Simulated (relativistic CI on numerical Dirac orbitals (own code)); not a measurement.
**Sensitivity of the levels of Hs LVIII to α and to the nuclear radius**

Computed by Dirac-Coulomb-Breit CI, separate exchange-only KLI orbitals for each configuration, derivatives by finite differences, unscaled Slater integrals, QED left out (own radial code, finite nucleus).

Configuration list (outside the closed core [Ar] 3d10 4p6 4d10): 4s2 4f5, 4s2 4f4 5s, 4s2 4f3 5s2, 4s 4f4 5s2, 4f5 5s2. Levels of other configurations are missing.

With x = (α/α₀)² − 1 an excitation energy changes as ω = ω₀ + qx; K = 2q/ω₀ is the relative enhancement. Terms are leading LS components, so labels can repeat. The field-shift factor is F = δν/δ⟨r²⟩ for the transition from the lowest level.

Lowest level 4s2 4f5 4G°_5/2.

```csv
Level,ω₀ (cm⁻¹),q (cm⁻¹),F (GHz/fm²)
4s2 4f5 4G°_7/2,239215,264400,74.8
4s2 4f5 6H°_5/2,253901,263100,75.2
4s2 4f5 4F°_3/2,262404,262500,75.6
4s2 4f5 4D°_1/2,283314,266700,77.8
4s2 4f5 2L°_15/2,285956,248600,74.9
4s2 4f5 2H°_9/2,299580,267600,79.4
4s2 4f5 2I°_11/2,312922,261600,78.9
4s2 4f5 2K°_13/2,319483,260900,79.4
4s2 4f5 2G°_7/2,340868,282100,84.9
4s2 4f5 2H°_9/2,367836,278900,85.9
4s2 4f5 2D°_5/2,387664,271400,84.9
4s2 4f5 2H°_11/2,400544,277800,87.6
4s2 4f5 4P°_3/2,411417,264900,84.9
```

At this charge energies of transitions that change n are usually good to better than 1 %, and those within a shell (Δn = 0) to a few per cent.

Q: Which transition from the lowest level has the largest |K|?

A: 4s2 4f5 4G°_7/2 at 239215 cm⁻¹, K = 2.21.
